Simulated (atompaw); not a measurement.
# PBE PAW (atompaw) dataset for cadmium, scalar-relativistic all-electron reference.

Cd (Z = 48), PAW, made with atompaw 4.2.0.5 (PBE, scalar-relativistic). Core [Kr] 4d10, reference 5s2 5p0. Waves: 5s (bound): rc 2.65 bohr; 5s channel at 2.95 Ry: rc 2.65 bohr; 5p (bound, empty): rc 2.70 bohr; 5p channel at 1.3 Ry: rc 2.70 bohr. Local part: troulliermartins scheme with l = 2 at 0 Ry, radius 2.05 bohr. Core correction: smooth core density matched at 1.45 bohr. Augmentation charge: sinc compensation charge, radius 2.05 bohr; PAW radius 2.70 bohr; waves and projectors: custom polynom2 7 10 vanderbiltortho.

All-electron outer shells of the reference configuration (PBE, scalar-relativistic, ld1.x):

```
shell  level (eV)  outermost node (bohr)  outermost maximum (bohr)
   4p      -66.97                   0.43                      0.84
   4d      -11.73                   0.42                      0.98
   5s       -5.66                   1.07                      2.35
   5p       -1.18                   1.20                      3.33
```

(1) Does this generation succeed?

## Answers

(1) No. atompaw 4.2.0.5 stopped with "atompaw: The overlap operator has at least one negative eigenvalue!": the overlap operator built from these waves and projectors is not positive definite.

Timing: the atompaw run behind this lasted 3.8 s of wall time on one thread (processor not recorded).
